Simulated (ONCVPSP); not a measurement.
## Building the ONCV potential for samarium (Sm) (PBE, fully relativistic).

ONCVPSP 4.0.1 input, shortened (lines: element, Z, core and valence counts, functional; n l f; lmax; l rc ep ncon nbas qcut; lloc lpopt rc5 dvloc0; l nproj debl; icmod fcfact rcfact), PBE, fully relativistic:

```
  Sm 62.00    9    4        4      upf
    1    0    2.00
    2    0    2.00
    2    1    6.00
    3    0    2.00
    3    1    6.00
    3    2   10.00
    4    0    2.00
    4    1    6.00
    4    2   10.00
    4    3    6.00
    5    0    2.00
    5    1    6.00
    6    0    1.50
    3
    0    1.85    0.00    5    9    6.70
    1    1.75    0.00    4    7    5.20
    2    1.65    0.35    3    6    5.30
    3    1.30    0.00    5    9   13.70
    4    5    1.15    4.00
    0    2    3.20
    1    1    0.40
    2    2    3.60
    3    2    0.50
    2    0.50    0.85
```

Open shells are filled in proportion to 2j + 1.

All-electron outer shells of the reference configuration (PBE, scalar-relativistic, ld1.x):

| shell | level (eV) | outermost node (bohr) | outermost maximum (bohr) |
| --- | --- | --- | --- |
| 5s | -46.20 | 0.69 | 1.27 |
| 5p | -26.16 | 0.73 | 1.43 |
| 6s | -5.92 | 1.70 | 3.57 |
| 4f | -5.37 | – | 0.61 |

Q: Does the generator finish with these settings?

A: No. ONCVPSP 4.0.1 stopped with "ERROR pspot: first pseudo wave function has node, program will stop": the optimised pseudo-wave of the first projector has a node, so the radial equation cannot be inverted for a potential. It happened in the s channel.

Run time: the ONCVPSP run behind this lasted 0.35 s of wall time on one thread (processor not recorded).
